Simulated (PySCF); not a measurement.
Spectra and structures to be paired. Method used: TDDFT PBE0/def2-SVPD, vertical, gas phase, core orbitals frozen in the response in PySCF. Geometries: PBE0-D3(BJ)/def2-SVP; one conformer of each isolated species. Triplets are in the Tamm–Dancoff approximation.

A. `[BH3-][N+]#CCC(=O)N(C)C`
B. `CC(=O)c1ccc(F)cc1`
C. `CC(=O)N[C@@H]1CN[SiH2]C1`
D. `C=COC(=O)CC(=C)C`
E. `O=C1[C@H]2CC[C@@H]1CC2`

Lowest singlet levels (six at most, fewer where fewer were computed) with oscillator strengths:

1. 288 nm (f 0.000); 194 nm (f 0.006); 178 nm (f 0.001); 174 nm (f 0.027); 171 nm (f 0.011); 169 nm (f 0.000); T1 3.74 eV
2. 227 nm (f 0.013); 224 nm (f 0.040); 218 nm (f 0.010); 213 nm (f 0.008); 207 nm (f 0.032); 201 nm (f 0.013); T1 4.77 eV
3. 218 nm (f 0.002); 213 nm (f 0.004); 200 nm (f 0.005); 190 nm (f 0.009); 186 nm (f 0.045); 185 nm (f 0.051); T1 5.17 eV
4. 320 nm (f 0.000); 247 nm (f 0.006); 238 nm (f 0.254); 223 nm (f 0.000); 201 nm (f 0.168); 185 nm (f 0.418); T1 3.36 eV
5. 223 nm (f 0.005); 204 nm (f 0.087); 200 nm (f 0.287); 183 nm (f 0.055); 181 nm (f 0.001); 176 nm (f 0.058)

**Question.** Match each spectrum to its molecule.

**Answer.** 1 = E, 2 = A, 3 = C, 4 = B, 5 = D.
- A: S1 at 5.47 eV, HOMO-1→LUMO (48%), HOMO→LUMO (20%), HOMO→LUMO+1 (16%); Löwdin shares by element: HOMO hydrogen 33% or more, boron 32%, nitrogen 10% or more (atoms not listed hold the other 26%); LUMO carbon 46% or more, nitrogen 23% or more (atoms not listed hold the other 31%); HOMO -7.70 and LUMO -0.96 eV.
- B: S1 at 3.87 eV, HOMO→LUMO (95%); Löwdin shares by element: HOMO oxygen 63%, carbon 29% or more; LUMO carbon 43% or more, oxygen 19% (atoms not listed hold the other 38%); HOMO -7.53 and LUMO -1.78 eV; point group Cs, 2 of its 6 listed states under f = 0.0005.
- C: S1 at 5.70 eV, HOMO-1→LUMO+2 (74%), HOMO-1→LUMO+1 (12%); Löwdin shares by element: HOMO nitrogen 56%, carbon 10% or more, silicon 7% (atoms not listed hold the other 28%); LUMO silicon 26%, hydrogen 10% or more, carbon 8% or more, nitrogen 7% or more (atoms not listed hold the other 49%); HOMO -6.90 and LUMO 0.23 eV.
- D: S1 at 5.56 eV, HOMO→LUMO (59%), HOMO-2→LUMO (26%), HOMO-1→LUMO (9%); Löwdin shares by element: HOMO carbon 68% or more (atoms not listed hold the other 32%); LUMO carbon 56% or more, oxygen 19% or more (atoms not listed hold the other 25%); HOMO -7.32 and LUMO -0.59 eV.
- E: S1 at 4.31 eV, HOMO→LUMO (97%); Löwdin shares by element: HOMO oxygen 48%, carbon 37% or more (atoms not listed hold the other 15%); LUMO carbon 44% or more, oxygen 32% (atoms not listed hold the other 24%); HOMO -6.85 and LUMO -0.37 eV; point group C2v, 2 of its 6 listed states under f = 0.0005.
A and D have S1 within 0.10 eV of each other; their strongest listed levels stand at 5.53 eV (f 0.040) and 6.19 eV (f 0.287).
C and D have S1 within 0.14 eV of each other; their strongest listed levels stand at 6.72 eV (f 0.051) and 6.19 eV (f 0.287).

Time and hardware: 5 timed runs behind this (TDDFT PBE0/def2-SVPD; inputs of 17 to 21 atoms) took 85 s to 18 min of wall time each (median 4.5 min), on one thread of AMD EPYC or Intel Xeon Platinum 8581C (where recorded). Some hosts were shared with other jobs.
